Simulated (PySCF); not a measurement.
These are TPSSh-D3(BJ)/def2-TZVP // BP86-D3(BJ)/def2-SVP in PySCF 2.14.0 values and carry that method's errors. All species are isolated molecules in the gas phase. One relaxed conformer stands for a flexible species; it need not be the lowest. 

Reference species: [Zr(OCH3)4] (neutral, multiplicity 1).

| Property | Value |
|---|---|
| charge on the central atom (Mulliken) | 1.77 e |
| HOMO | -6.70 eV |

Changed species: [Zr(OCH3)2(H)2] (2 of 4 OCH3 replaced by H; the reference has 0 of 4 OCH3 replaced by H).

Problem. Predict the effect on the charge on the central atom (Mulliken) and HOMO.

Solution. the charge on the central atom (Mulliken) drops by 0.58 e, to 1.19 e; the HOMO drops by 0.14 eV, to -6.84 eV.
